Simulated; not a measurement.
Results of a calculation; reference values are marked as such.
Problem. Valence configurations of Pu (all share [Rn]). Level of theory: Dirac Kohn-Sham, PBE, spin-unpolarised, spherical densities, finite nucleus; open shells are shared between the two j in proportion to 2j + 1; Fermi nuclear charge, rms radius 5.8948 fm (a radial shooting solver on a logarithmic mesh with Libxc functionals). Order these by energy: 5f5 6d1 7s2; 5f5 7s2 7p1; 5f6 6d2; 5f6.5 7s1.5; 5f6 7s2; 5f5 6d1.5 7s0.5 7p1; 5f4 6d2 7p2; 5f5 6d2 7p1; 5f6 7p2.

Solution. From the lowest, in eV above it: 5f6 7s2 0.000; 5f6.5 7s1.5 1.273; 5f5 6d1 7s2 1.649; 5f5 7s2 7p1 3.082; 5f6 6d2 5.093; 5f5 6d1.5 7s0.5 7p1 5.925; 5f6 7p2 6.084; 5f5 6d2 7p1 6.956; 5f4 6d2 7p2 13.097. NIST lists [Rn] 5f6 7s2 as the ground configuration; this level of theory agrees among the configurations tried. The energies are those of spherical spin-averaged densities, not of single terms. No valid solution was reached for [Rn] 5f7 7s1.

Timing: 10 timed runs behind this (1 unconverged or failed) lasted 0.28 to 2.5 s of wall time each (median 0.29 s), on one thread (processor not recorded).
